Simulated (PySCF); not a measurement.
## Correlation energy of Po²⁺ (polonium, charge +2)

Starting occupation: [Xe] 4f14 5d10 6s2 6p2, 6p1/2 with m_j = -1/2, +1/2. Computed with PySCF 2.14 in x2c-TZVPall-2c (11s11p9d3f, 110 functions), with X2C-1e with screened-nucleus spin-orbit coupling, Gaussian nucleus. Frozen: [Kr] 4d10 4f14; 22 electrons correlated; the 24 highest virtual spinors left out.

MP2 pair energies summed by pair of shells (mhartree):

| pair | energy | share (%) |
| --- | --- | --- |
| 5d3/2-5d5/2 | -114.24 | 21.0 |
| 5d5/2-5d5/2 | -84.96 | 15.6 |
| 5d5/2-6s1/2 | -46.46 | 8.6 |
| 5d3/2-5d3/2 | -35.18 | 6.5 |
| 5d5/2-5p3/2 | -29.52 | 5.4 |
| 5d5/2-6p1/2 | -29.33 | 5.4 |
| 5d3/2-6s1/2 | -28.88 | 5.3 |
| 5d3/2-5p3/2 | -20.89 | 3.8 |
| 5d3/2-6p1/2 | -18.81 | 3.5 |
| 6p1/2-6s1/2 | -18.39 | 3.4 |
| 6s1/2-6s1/2 | -13.77 | 2.5 |
| 5d5/2-5p1/2 | -13.03 | 2.4 |
| 6p1/2-6p1/2 | -13.02 | 2.4 |
| 5p3/2-5p3/2 | -11.16 | 2.1 |
| 5p1/2-5p3/2 | -9.31 | 1.7 |
| 5d5/2-5s1/2 | -9.16 | 1.7 |
| 5d3/2-5p1/2 | -8.34 | 1.5 |
| 5p3/2-6s1/2 | -7.58 | 1.4 |
| 5p3/2-5s1/2 | -6.87 | 1.3 |
| 5d3/2-5s1/2 | -6.15 | 1.1 |
| 5p3/2-6p1/2 | -4.96 | 0.9 |
| 5p1/2-5s1/2 | -3.18 | 0.6 |
| 5p1/2-6s1/2 | -2.55 | 0.5 |
| 5p1/2-5p1/2 | -2.52 | 0.5 |
| 5s1/2-5s1/2 | -1.96 | 0.4 |
| 5p1/2-6p1/2 | -1.43 | 0.3 |
| 5s1/2-6s1/2 | -1.01 | 0.2 |
| 5s1/2-6p1/2 | -0.59 | 0.1 |

Total MP2 correlation energy: -543.22 mhartree.

This basis was not built for core-valence correlation, so the inner-shell part is incomplete.

The PySCF run behind this needed 1.8 s on one thread of Arm Neoverse V2. The host was shared, so the time is rough. Work shared with other runs, such as the integrals, isn't counted.
